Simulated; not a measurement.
Consider the ligand exchange at the Si–N bond: `C=CCN[SiH2]Cl` + `N[SiH3]` → `[SiH3]N[SiH2]Cl` + `C=CCN`.

Gas-phase electronic energies from the program, PBE0-D4/def2-TZVP geometries. CBS: MP2 limit from def2 TZ/QZ plus the TZ coupled-cluster correction, frozen cores. This one scheme is used for every species. Functionals use def2-TZVPP. B3LYP here is the variant with VWN-RPA as its local correlation; programs differ in this. Each species was taken in one conformer, which may not be the lowest.

```tsv
level	ΔE (kcal/mol)
ωB97X-V	0.7
B3LYP	0.6
```

(1) What does CCSD(T)/CBS give? (Best estimate.)

Largest T1 diagnostic among the species: 0.010.

Results:

(1) The calculation gave: +0.1 kcal/mol. The listed levels differ from it by 0.6, 0.5 kcal/mol.

CCSD(T)/CBS has its own doubt, a few kJ/mol and more with outer-core shells, so smaller differences from it don't rank the levels.

Wall-clock times of runs on species here: PBE0-D4/def2-TZVP vibrational analysis (3 runs), 15 s to 1.9 min each. They ran on 2 to 4 threads of Arm Neoverse V2 (where recorded). Some shared hosts; development build.
